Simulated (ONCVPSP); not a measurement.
## Gd ONCV: all-electron and pseudo phase curves

* Element: Gd (Z = 64)
* Generator: ONCVPSP 4.0.1
* Type: optimised norm-conserving Vanderbilt (ONCV)
* Functional: LDA (Perdew-Zunger)
* Relativity: scalar-relativistic
* Frozen core: [Kr] 4d10 5s2
* Valence charge: 16
* Reference configuration: 4f7 5p6 5d1 6s1.75 6p0.25
* Partial waves: 6s: rc 2.75 bohr, ncon 4, nbas 8, qcut 2.2 1/bohr, 2 projectors, debl 0.6 Ha; 5p+6p: rc 2.15 bohr, ncon 4, nbas 7, qcut 7.4 1/bohr, 2 projectors; 5d: rc 3.70 bohr, ncon 3, nbas 7, qcut 4.9 1/bohr, 2 projectors, debl 3.6 Ha; 4f: rc 1.45 bohr, ncon 3, nbas 8, qcut 11.6 1/bohr, 2 projectors, debl 2.6 Ha
* Local potential: polynomial inside 1.20 bohr (lpopt 5, dvloc0 6 Ha)
* Core correction: Teter function, fcfact 2.25, rcfact 1.45

The phase is arctan(r·R′/R) of the radial function R(r), unwrapped; energies in Ha, scanned from -3 to 5 Ha. A pole is an energy at which the radial function vanishes at the test radius. The pseudo phase is shifted by a multiple of π to meet the all-electron one at the reference energy, and phase errors are pseudo minus all-electron; the curves can meet again beyond the range given. Levels narrower than the energy grid can be missing from the lists of poles.

```
channel  radius (bohr)  reference energy (Ha)  poles, all-electron      poles, pseudo  unbroken range about the reference energy with phases within 0.05 rad  phase error 1 Ha above the reference energy (rad)
      s           2.78                  -0.16          -1.81, 1.46  -1.55, 1.47, 2.53                                                            -1.4 to 2.3                                             +0.000
      p           2.18                  -0.06                -0.54        -0.54, 4.84                                                        the whole range                                             -0.000
      d           3.75                  -0.11     0.02, 1.49, 3.93   0.02, 1.58, 3.94                                                              below 0.4                                             +0.035
      f           1.47                  -0.34                 0.07               0.07                                                        the whole range                                             +0.001
```

Note: ghosts flagged at negative energy: s at -42.9 eV; GHOST(+) flagged for s at 68.7 eV. A true bound ghost makes a file unfit for plane-wave use.

Phases in the d channel:

```tsv
E (Ha)	all-electron	pseudo
-2.98	1.447	1.447
-2.76	1.442	1.441
-2.54	1.435	1.435
-2.32	1.428	1.427
-2.10	1.419	1.419
-1.88	1.409	1.408
-1.66	1.396	1.395
-1.44	1.380	1.379
-1.22	1.358	1.357
-1.00	1.328	1.327
-0.78	1.280	1.279
-0.56	1.189	1.186
-0.34	0.893	0.890
-0.12	-1.101	-1.101
0.10	-1.697	-1.697
0.32	-2.039	-2.028
0.54	-3.266	-3.131
0.76	-4.302	-4.247
0.98	-4.532	-4.504
1.20	-4.632	-4.610
1.42	-4.695	-4.675
1.64	-4.748	-4.727
1.86	-4.806	-4.779
2.08	-4.893	-4.852
2.30	-5.112	-5.012
2.52	-6.434	-5.918
2.74	-7.492	-7.445
2.96	-7.675	-7.668
3.18	-7.748	-7.747
3.40	-7.790	-7.790
3.62	-7.820	-7.820
3.84	-7.845	-7.844
4.06	-7.867	-7.867
4.28	-7.891	-7.890
4.50	-7.918	-7.919
4.72	-7.957	-7.963
4.94	-8.022	-8.068
```

The ONCVPSP run behind this needed 5.5 s of wall time on one thread (processor not recorded).
